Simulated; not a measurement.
Initial-state core-level shifts of the actinium ion Ac2+ when its valence configuration changes from [Rn] 7s1. All-electron calculation, Dirac Kohn-Sham, PBE, spin-unpolarised, spherical densities, finite nucleus; open shells fill j = l - 1/2 first; Fermi nuclear charge, rms radius 5.6697 fm. Program: a radial shooting solver on a logarithmic mesh with Libxc functionals. Shifts are changes of the shell-averaged eigenvalues in eV (positive: less bound); the change of the density at the nucleus, which sets a Mossbauer isomer shift, is in e/bohr^3, on a base of 4.846e+06.

| valence | 2s | 2p | 4s | 5d | density at nucleus |
|---|---|---|---|---|---|
| 5f1 | +5.295 | +5.272 | +5.519 | +5.228 | -240.4 |
| 6d1 | +1.753 | +1.752 | +1.724 | +1.704 | -184.9 |
| 7p1 | -0.905 | -0.904 | -0.911 | -0.893 | -151.3 |
| 5f0.5 7s0.5 | +2.828 | +2.816 | +2.947 | +2.775 | -127.9 |
| 5f0.5 7p0.5 | +2.382 | +2.371 | +2.499 | +2.334 | -199.7 |
| 5f0.5 6d0.5 | +3.635 | +3.622 | +3.739 | +3.564 | -214.6 |
| 6d0.5 7s0.5 | +0.889 | +0.889 | +0.874 | +0.862 | -94.3 |
| 6d0.5 7p0.5 | +0.438 | +0.438 | +0.420 | +0.416 | -168.7 |
| 7s0.5 7p0.5 | -0.453 | -0.452 | -0.456 | -0.447 | -75.4 |

Timing: 10 timed runs behind this took 0.24 to 0.28 s of wall time each (median 0.26 s), on one thread (processor not recorded).
